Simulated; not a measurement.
Species: Lr+. Configuration: [Hg] 5f14 6p5 7s2 7p1 (not the ground configuration).

Calculated with a radial shooting solver on a logarithmic mesh with Libxc functionals: scalar-relativistic Kohn-Sham, LDA (Slater exchange, Perdew-Wang correlation), spin-polarised, spherical densities, finite nucleus; open shells are filled with parallel spins first (spin-orbit coupling, left out, can overturn this in heavy ions); Fermi nuclear charge, rms radius 5.95 fm (estimated from 0.836 A^(1/3) + 0.57 fm).

Energy parts (eV):
| part | energy |
|---|---|
| total | -1019686.55 |
| kinetic | 1267025.94 |
| electron-nucleus | -2643148.32 |
| Hartree | 371779.30 |
| exchange-correlation | -15343.46 |

Orbitals (lengths in bohr, moments of r in powers of bohr; r(90%) holds 90 % of the orbital's charge):
[
 {"orbital": "1s up", "occ.": "1", "eigenvalue (eV)": "-153652.8", "<r>": "0.01143", "<r^2>": "0.0001871", "r(90%)": "0.0215", "<r^4>": "1.047e-07"},
 {"orbital": "1s down", "occ.": "1", "eigenvalue (eV)": "-153652.8", "<r>": "0.01143", "<r^2>": "0.0001871", "r(90%)": "0.0215", "<r^4>": "1.047e-07"},
 {"orbital": "2s up", "occ.": "1", "eigenvalue (eV)": "-30078.04", "<r>": "0.04793", "<r^2>": "0.002751", "r(90%)": "0.0754", "<r^4>": "0.00001347"},
 {"orbital": "2s down", "occ.": "1", "eigenvalue (eV)": "-30078.00", "<r>": "0.04793", "<r^2>": "0.002751", "r(90%)": "0.0754", "<r^4>": "0.00001347"},
 {"orbital": "2p up", "occ.": "3", "eigenvalue (eV)": "-23840.07", "<r>": "0.04634", "<r^2>": "0.002642", "r(90%)": "0.0761", "<r^4>": "0.00001404"},
 {"orbital": "2p down", "occ.": "3", "eigenvalue (eV)": "-23840.02", "<r>": "0.04634", "<r^2>": "0.002642", "r(90%)": "0.0761", "<r^4>": "0.00001404"},
 {"orbital": "3s up", "occ.": "1", "eigenvalue (eV)": "-7868.114", "<r>": "0.1242", "<r^2>": "0.01770", "r(90%)": "0.183", "<r^4>": "0.0004744"},
 {"orbital": "3s down", "occ.": "1", "eigenvalue (eV)": "-7868.081", "<r>": "0.1242", "<r^2>": "0.01770", "r(90%)": "0.183", "<r^4>": "0.0004744"},
 {"orbital": "3p up", "occ.": "3", "eigenvalue (eV)": "-6179.268", "<r>": "0.1312", "<r^2>": "0.02001", "r(90%)": "0.196", "<r^4>": "0.0006265"},
 {"orbital": "3p down", "occ.": "3", "eigenvalue (eV)": "-6179.234", "<r>": "0.1312", "<r^2>": "0.02001", "r(90%)": "0.196", "<r^4>": "0.0006265"},
 {"orbital": "3d up", "occ.": "5", "eigenvalue (eV)": "-4962.361", "<r>": "0.1202", "<r^2>": "0.01686", "r(90%)": "0.186", "<r^4>": "0.0004932"},
 {"orbital": "3d down", "occ.": "5", "eigenvalue (eV)": "-4962.328", "<r>": "0.1202", "<r^2>": "0.01686", "r(90%)": "0.186", "<r^4>": "0.0004932"},
 {"orbital": "4s up", "occ.": "1", "eigenvalue (eV)": "-2140.282", "<r>": "0.2660", "<r^2>": "0.07986", "r(90%)": "0.380", "<r^4>": "0.009089"},
 {"orbital": "4s down", "occ.": "1", "eigenvalue (eV)": "-2140.230", "<r>": "0.2660", "<r^2>": "0.07986", "r(90%)": "0.380", "<r^4>": "0.009088"},
 {"orbital": "4p up", "occ.": "3", "eigenvalue (eV)": "-1591.339", "<r>": "0.2919", "<r^2>": "0.09671", "r(90%)": "0.421", "<r^4>": "0.01354"},
 {"orbital": "4p down", "occ.": "3", "eigenvalue (eV)": "-1591.283", "<r>": "0.2919", "<r^2>": "0.09671", "r(90%)": "0.421", "<r^4>": "0.01354"},
 {"orbital": "4d up", "occ.": "5", "eigenvalue (eV)": "-1127.864", "<r>": "0.3014", "<r^2>": "0.1043", "r(90%)": "0.444", "<r^4>": "0.01654"},
 {"orbital": "4d down", "occ.": "5", "eigenvalue (eV)": "-1127.805", "<r>": "0.3014", "<r^2>": "0.1043", "r(90%)": "0.444", "<r^4>": "0.01653"},
 {"orbital": "4f up", "occ.": "7", "eigenvalue (eV)": "-667.9147", "<r>": "0.2898", "<r^2>": "0.09727", "r(90%)": "0.443", "<r^4>": "0.01621"},
 {"orbital": "4f down", "occ.": "7", "eigenvalue (eV)": "-667.8598", "<r>": "0.2898", "<r^2>": "0.09727", "r(90%)": "0.443", "<r^4>": "0.01621"},
 {"orbital": "5s up", "occ.": "1", "eigenvalue (eV)": "-512.4186", "<r>": "0.5350", "<r^2>": "0.3200", "r(90%)": "0.753", "<r^4>": "0.1428"},
 {"orbital": "5s down", "occ.": "1", "eigenvalue (eV)": "-512.3175", "<r>": "0.5350", "<r^2>": "0.3200", "r(90%)": "0.753", "<r^4>": "0.1427"},
 {"orbital": "5p up", "occ.": "3", "eigenvalue (eV)": "-334.0368", "<r>": "0.6102", "<r^2>": "0.4181", "r(90%)": "0.866", "<r^4>": "0.2483"},
 {"orbital": "5p down", "occ.": "3", "eigenvalue (eV)": "-333.9317", "<r>": "0.6101", "<r^2>": "0.4180", "r(90%)": "0.866", "<r^4>": "0.2480"},
 {"orbital": "5d up", "occ.": "5", "eigenvalue (eV)": "-172.8225", "<r>": "0.7021", "<r^2>": "0.5599", "r(90%)": "1.02", "<r^4>": "0.4699"},
 {"orbital": "5d down", "occ.": "5", "eigenvalue (eV)": "-172.6674", "<r>": "0.7017", "<r^2>": "0.5592", "r(90%)": "1.02", "<r^4>": "0.4683"},
 {"orbital": "6s up", "occ.": "1", "eigenvalue (eV)": "-85.7209", "<r>": "1.167", "<r^2>": "1.520", "r(90%)": "1.66", "<r^4>": "3.311"},
 {"orbital": "6s down", "occ.": "1", "eigenvalue (eV)": "-85.1109", "<r>": "1.166", "<r^2>": "1.517", "r(90%)": "1.65", "<r^4>": "3.301"},
 {"orbital": "6p up", "occ.": "3", "eigenvalue (eV)": "-44.1333", "<r>": "1.475", "<r^2>": "2.448", "r(90%)": "2.13", "<r^4>": "8.963"},
 {"orbital": "6p down", "occ.": "2", "eigenvalue (eV)": "-43.4261", "<r>": "1.476", "<r^2>": "2.450", "r(90%)": "2.13", "<r^4>": "8.989"},
 {"orbital": "5f up", "occ.": "7", "eigenvalue (eV)": "-26.5963", "<r>": "0.9774", "<r^2>": "1.154", "r(90%)": "1.54", "<r^4>": "2.689"},
 {"orbital": "5f down", "occ.": "7", "eigenvalue (eV)": "-26.2243", "<r>": "0.9741", "<r^2>": "1.145", "r(90%)": "1.54", "<r^4>": "2.646"},
 {"orbital": "7s up", "occ.": "1", "eigenvalue (eV)": "-14.4568", "<r>": "2.971", "<r^2>": "9.870", "r(90%)": "4.27", "<r^4>": "143.0"},
 {"orbital": "7s down", "occ.": "1", "eigenvalue (eV)": "-13.8815", "<r>": "2.969", "<r^2>": "9.865", "r(90%)": "4.27", "<r^4>": "143.5"},
 {"orbital": "7p up", "occ.": "1", "eigenvalue (eV)": "-7.8293", "<r>": "4.056", "<r^2>": "18.42", "r(90%)": "5.85", "<r^4>": "500.2"},
 {"orbital": "7p down", "occ.": "0", "eigenvalue (eV)": "-7.2601", "<r>": "4.108", "<r^2>": "18.95", "r(90%)": "5.96", "<r^4>": "537.8"}
]

The highest occupied level is 7p up at -7.829 eV. The spin density at the nucleus is -24.18 e/bohr^3 (1s -3.88, 2s 1.28, 3s 1.22, 4s -0.09, 5s 0.80, 6s -21.22, 7s -2.29). The electron density at the nucleus is 1.773e+07 e/bohr^3 (large components only).

Run on one thread of a shared host, so times are rough (Arm Neoverse V2): 0.35 s of CPU time, 0.35 s wall, 15 iterations on 2398 mesh points.
